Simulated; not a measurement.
A set of 12 reactions (ligand exchange), with CCSD(T)/CBS values in kJ/mol:

```csv
reaction,ΔE
`CC[N]([GeH3])[SiH](C)C` + `S[SiH2]Cl` → `C[SiH](C)S[SiH2]Cl` + `CC[NH][GeH3]`,-13.4
`F[Si]1([SiH3])BO1` + `OC1=CC1` → `[SiH3]OC1=CC1` + `F[SiH]1BO1`,-80.7
`[NH2][Hf]([OH])([OH])[F]` + NH₃ → `[NH2][Hf]([NH2])([OH])[F]` + H₂O,67.1
`C[SiH2][N]([GeH3])[SiH](C)C` + `BN[SiH](C)C` → `BN([SiH](C)C)[SiH](C)C` + `C[SiH2][NH][GeH3]`,22.8
`O[SiH2]S[SiH](F)F` + `[SiH3]CS` → `O[SiH2]SC[SiH3]` + `F[SiH](F)S`,11.5
`OB(O[SiH3])O[SiH3]` + NH₃ → `NB(O[SiH3])O[SiH3]` + H₂O,28.2
`C[Si](C)(C)[CH2][In]([Cl])[Cl]` + `[Li][OH]` → `[Li][O][Si](C)(C)C` + `[CH3][In]([Cl])[Cl]`,-114.4
`[OH][Ge]([F])([F])[Cl]` + HI → `[F][Ge]([F])([Cl])[I]` + H₂O,-38.2
`[NH2][Sc]([Cl])[O][SiH3]` + NH₃ → `[NH2][Sc]([NH2])[Cl]` + `O[SiH3]`,104.1
`OB(O[SiH3])O[SiH3]` + `[NH2][AlH][OH]` → `[OH][AlH][NH][SiH3]` + `OB(O)O[SiH3]`,36.7
`BN[SiH](O)F` + `CNC` → `BN(C)C` + `N[SiH](O)F`,-29.2
`CC([SiH3])[SeH]` + `[OH][Al]([OH])[F]` → `[OH][Al]([F])[O][SiH3]` + `CC[SeH]`,-113.1
```

Isolated molecules relaxed with PBE0-D4/def2-TZVP; ΔE leaves out vibrations. CCSD(T)/CBS is the MP2 limit (def2-TZVPP, def2-QZVPP) plus CCSD(T) − MP2 in def2-TZVPP, frozen cores. This one scheme is used for every species. DFT in def2-TZVPP. B3LYP here is the variant with VWN-RPA as its local correlation; programs differ in this. Elements past krypton have def2 core potentials. For Ge, Hf, I, In, Li, Sc, Se outer-core shells are correlated without core-valence functions, which leaves a few kJ/mol of doubt a bond. Scalar relativity is left out up to krypton. Each species was taken in one conformer, which may not be the lowest.

**Question.** Give the mean, mean absolute and largest difference (level minus CCSD(T)/CBS, kJ/mol) for: PBE-D4, r2SCAN-D4, PBE0-D4, ωB97M-V, B2PLYP, B3LYP, HF/def2-TZVPP, MP2/def2-TZVPP, CCSD(T)/def2-TZVPP, MP2/def2-QZVPP, SCS-MP2/def2-QZVPP, HF/CBS(def2), MP2/CBS(def2), CCSD/CBS(def2). (Estimate.)

**Answer.** Computed: 
```json
{"level": "PBE-D4", "mean": "1.2", "mean absolute": "7.2", "largest": "29.2"}
{"level": "r2SCAN-D4", "mean": "0.1", "mean absolute": "3.5", "largest": "10.4"}
{"level": "PBE0-D4", "mean": "0.4", "mean absolute": "4.8", "largest": "20.5"}
{"level": "ωB97M-V", "mean": "0.0", "mean absolute": "2.4", "largest": "-6.1"}
{"level": "B2PLYP", "mean": "-1.0", "mean absolute": "4.4", "largest": "-15.6"}
{"level": "B3LYP", "mean": "-1.6", "mean absolute": "5.9", "largest": "-21.2"}
{"level": "HF/def2-TZVPP", "mean": "-2.6", "mean absolute": "14.0", "largest": "-40.7"}
{"level": "MP2/def2-TZVPP", "mean": "-0.4", "mean absolute": "2.0", "largest": "-9.6"}
{"level": "CCSD(T)/def2-TZVPP", "mean": "0.8", "mean absolute": "3.0", "largest": "12.7"}
{"level": "MP2/def2-QZVPP", "mean": "-0.9", "mean absolute": "1.8", "largest": "-9.7"}
{"level": "SCS-MP2/def2-QZVPP", "mean": "-1.0", "mean absolute": "3.3", "largest": "-13.2"}
{"level": "HF/CBS(def2)", "mean": "-2.9", "mean absolute": "14.8", "largest": "-41.8"}
{"level": "MP2/CBS(def2)", "mean": "-1.2", "mean absolute": "2.9", "largest": "-8.7"}
{"level": "CCSD/CBS(def2)", "mean": "-0.3", "mean absolute": "1.8", "largest": "-5.4"}
```

The largest T1 diagnostic in the set is 0.016, for `F[Si]1([SiH3])BO1` (customary mark 0.02).

CCSD(T)/CBS is a level of theory with its own doubt, and the functionals carry their triple-zeta basis error, so these figures describe this set and don't rank the functionals.

Wall times of runs on species here (2 to 24 atoms): PBE-D4/def2-TZVPP single point (43 runs), 0.25 to 13 s each on 2 to 5 threads, plus one NVIDIA H100 GPU for 6 of the runs; CCSD(T)/def2-QZVPP single point (6 runs), 1.4 to 13 s each on 2 threads, plus one NVIDIA H100 GPU for 2 of the runs; B97M-V/def2-TZVPP single point (39 runs), 0.55 to 22 s each on 2 to 5 threads, plus one NVIDIA H100 GPU for 5 of the runs; wB97M-V/def2-TZVPP single point (43 runs), 0.55 to 23 s each on 2 to 5 threads, plus one NVIDIA H100 GPU for 6 of the runs; PBE0-D4/def2-TZVP relaxation (43 runs), 0.8 to 87 s each on 2 to 5 threads, plus one NVIDIA H100 GPU for 7 of the runs; PBE0-D4/def2-TZVP vibrational analysis (35 runs), 0.8 s to 5 min each on 2 to 4 threads, plus one NVIDIA H100 GPU for 2 of the runs. They ran on various AMD EPYC, Arm Neoverse and Intel Xeon processors (where recorded). Some hosts and some GPUs were shared with other jobs. The program was a development build.
